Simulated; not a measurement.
Start from `[OH][GeH2][CH2][GeH2][OH]` and change one atom or group to get `N[CH2][GeH2][OH]`.

PBE0-D4/def2-TZVP geometries, multiplicity 1. Each molecule was computed in one conformer, which needn't be the lowest.

Scalar relativity is left out up to krypton.

```tsv
property	`[OH][GeH2][CH2][GeH2][OH]`
size of the dipole moment (PBE/def2-TZVPP) / D	3.08
LUMO energy (PBE/def2-TZVPP) / eV	-0.92
HOMO energy (PBE/def2-TZVPP) / eV	-6.34
LUMO energy (B3LYP/def2-TZVPP) / eV	-0.35
size of the dipole moment (ωB97M-V/def2-TZVPP) / D	3.32
HOMO–LUMO gap (PBE0/def2-TZVPP) / eV	7.84
```

(1) Give the same properties after the change, and the shifts. (Estimate.)

## Answers

(1) The calculation gave: 
```
                                          property  `N[CH2][GeH2][OH]`  shift
    size of the dipole moment (PBE/def2-TZVPP) / D                0.72  -2.36
                 LUMO energy (PBE/def2-TZVPP) / eV               -0.53   0.39
                 HOMO energy (PBE/def2-TZVPP) / eV               -5.50   0.84
               LUMO energy (B3LYP/def2-TZVPP) / eV                0.03   0.38
size of the dipole moment (ωB97M-V/def2-TZVPP) / D                0.71  -2.61
              HOMO–LUMO gap (PBE0/def2-TZVPP) / eV                7.30  -0.54
```

With PBE0 the HOMO rises by 0.94 eV and the LUMO rises by 0.40 eV, so the gap narrows by about 0.54 eV. PBE moves the HOMO by 0.84 eV and ωB97M-V by 0.89 eV. Dipoles are sizes alone; their direction can turn.

B3LYP here is the variant with VWN-RPA as its local correlation; programs differ in this.

Positive LUMOs are unbound, so they and the gaps depend on the basis.

Wall-clock times of runs on species here (11 to 13 atoms): PBE0-D4/def2-TZVPP single point (2 runs), 3.2 to 14 s each on 2 to 4 threads, plus one NVIDIA H100 GPU for one of the runs; PBE0-D4/def2-TZVP vibrational analysis, 2.6 min on 4 threads. They ran on AMD EPYC 7R13 or Arm Neoverse V1. The hosts and some GPUs were shared, so the times are rough. The program was a development build.
